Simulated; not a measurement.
A structure relaxed at PBE0-D4/def2-TZVP, charge 0, multiplicity 1:

| atom | x (Å) | y (Å) | z (Å) |
| --- | --- | --- | --- |
| C1 | -0.479 | 1.390 | 1.354 |
| C2 | 0.424 | 0.956 | 0.246 |
| C3 | 0.378 | -0.237 | -0.332 |
| N4 | -0.409 | -1.405 | -0.183 |
| Si5 | 0.648 | -1.542 | -1.543 |
| H6 | -1.151 | 2.195 | 1.038 |
| H7 | -1.095 | 0.563 | 1.715 |
| H8 | 0.094 | 1.772 | 2.205 |
| H9 | 1.171 | 1.658 | -0.108 |
| H10 | -1.402 | -1.389 | -0.005 |
| H11 | 1.700 | -2.579 | -1.468 |
| H12 | 0.121 | -1.382 | -2.918 |

(1) Give its formula and SMILES.

(2) Summarise the bond lengths by kind.

## Answers

(1) C3H7NSi, `C/C=C1\N[SiH2]1`.

(2) 2 × C–C 1.327 to 1.493 Å; 4 × C–H 1.085 to 1.096 Å; 1 × C–N 1.416 Å; 1 × C–Si 1.800 Å; 1 × N–Si 1.727 Å; 1 × H–N 1.009 Å; 2 × H–Si 1.479 to 1.481 Å.

All numbers were calculated with an electronic-structure code.

Wall times of runs on this molecule (12 atoms): PBE0-D4/def2-TZVP relaxation, 30 s; PBE0-D4/def2-TZVP vibrational analysis, 2.2 min. They ran on 4 threads of Arm Neoverse V2. The hosts were shared, and the program was a development build.
